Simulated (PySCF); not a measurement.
The metal is changed in MF3. All species are isolated molecules in the gas phase. Multiplicities are imposed; where one is given, others were not computed.

The charge on the central atom (Mulliken) from two functionals at the same geometries (TPSS-D3(BJ)/def2-SVP), both in PySCF: PBE-D3(BJ)/def2-TZVP and TPSSh-D3(BJ)/def2-TZVP. 

```
species                                              PBE-D3(BJ)/def2-TZVP (e)
---------------------------------------------------  ------------------------
M = Ti, multiplicity 2                                                   1.25
M = Fe, multiplicity 4 ([Fe(F)3] (excited quartet))                      1.10
M = Fe, multiplicity 6 ([Fe(F)3] (lower sextet))                         1.25
M = Zr, multiplicity 2 ([Zr(F)3])                                        1.25
M = Pd, multiplicity 2 ([Pd(F)3])                                        1.04
M = Hf, multiplicity 2 ([Hf(F)3])                                        1.16
M = Pt, multiplicity 2 ([Pt(F)3])                                        0.90
```

What does TPSSh-D3(BJ)/def2-TZVP give for each?


- M = Ti, multiplicity 2: 1.41
- M = Fe, multiplicity 4 ([Fe(F)3] (excited quartet)): 1.26
- M = Fe, multiplicity 6 ([Fe(F)3] (lower sextet)): 1.41
- M = Zr, multiplicity 2 ([Zr(F)3]): 1.39
- M = Pd, multiplicity 2 ([Pd(F)3]): 1.17
- M = Hf, multiplicity 2 ([Hf(F)3]): 1.28
- M = Pt, multiplicity 2 ([Pt(F)3]): 1.02
Over these rows, drawn at random from the members with no instability flagged (it was tested for open shells, ions and some series alone), PBE minus TPSSh-D3(BJ): mean -0.14 e, from -0.16 e to -0.12 e.
